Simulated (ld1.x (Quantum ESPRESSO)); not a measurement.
# LDA (PZ) PAW dataset for Ge, scalar-relativistic all-electron reference.

Input for ld1.x (Quantum ESPRESSO) 7.5:

```
&input
   title='Ge', zed=32., rel=1, dft='PZ', iswitch=3,
   config='[Ar] 3d10 4s2 4p2 4f-2',
   nld=4, rlderiv=1.95, eminld=-4.0, emaxld=5.0, deld=0.02
 /
 &inputp
   pseudotype=3, lpaw=.true., tm=.true., lloc=-1, rcloc=1.40,
   nlcc=.true., new_core_ps=.true., rcore=1.15,
   which_augfun='GAUSS', rmatch_augfun=0.95,
   file_pseudopw='Ge.UPF', file_wfcaegen='ae.wfc', file_wfcncgen='nc.wfc', file_beta='beta', file_chi='chi', file_wfcusgen='us.wfc'
 /
8
4S  1  0   2.00   0.00  1.10  1.30  0.0
4S  1  0   0.00  -0.30  1.10  1.30  0.0
4P  2  1   2.00   0.00  1.30  1.80  0.0
4P  2  1   0.00   2.65  1.30  1.80  0.0
3D  3  2  10.00   0.00  1.00  1.15  0.0
3D  3  2   0.00  -0.90  1.00  1.15  0.0
4F  4  3  -2.00   0.45  1.30  1.40  0.0
4F  4  3  -2.00   2.05  1.30  1.40  0.0
 &test
   configts(1)='3d10 4s2 4p2'
 /
```

Command:

```bash
ld1.x < Ge.in > Ge.out
```

Output (shortened: banner, matrices, multipoles, cross overlaps and the repeated all-electron block are left out):

```
[... start of the log left out ...]
      Wfc-us  3D rcutus= 1.144  Estimated cut-off energy=   109.92 Ry
      Wfc-us  4F rcutus= 1.397  Estimated cut-off energy=    71.61 Ry
      Wfc-us  4F rcutus= 1.397  Estimated cut-off energy=    72.86 Ry

     Required augmentation: GAUSS   radius:    0.950000
     Message from routine us2paw:
     GAUSS augmentation functions are ususally harder than BESSEL; use BESSEL instead unless you have discontinuity in local potential

     Estimated PAW energy = -309.382628 Ryd

     ------------------- End of pseudopotential generation -------------------

     Computing logarithmic derivative in   1.94553

       Warning: n=1, l=0 expected 0 nodes, found 1
       Setting wfc to zero for this iteration
       (This warning will only be printed once per wavefunction)

       Zero norm: self consistency problem; state:  2 (l=  0, j=0.0)

       Warning: n=3, l=2 expected 0 nodes, found 1
       Setting wfc to zero for this iteration
       (This warning will only be printed once per wavefunction)

       Zero norm: self consistency problem; state:  2 (l=  0, j=0.0)
       Zero norm: self consistency problem; state:  1 (l=  2, j=0.0)
       Zero norm: self consistency problem; state:  2 (l=  0, j=0.0)

 %%%%%%%%%%%%%%%%%%%%%%%%%%%%%%%%%%%%%%%%%%%%%%%%%%%%%%%%%%%%%%%%%%%%%%%%%%%%%%
     Error in routine new_paw_hamiltonian (1):
     negative rho
 %%%%%%%%%%%%%%%%%%%%%%%%%%%%%%%%%%%%%%%%%%%%%%%%%%%%%%%%%%%%%%%%%%%%%%%%%%%%%%

     stopping ...
```

The run stopped because the pseudo-density turned negative during the self-consistent test, most likely because a state had been found with a wrong node count and its wave set to zero before.

The run took about 0.48 s on one core of a shared server CPU.
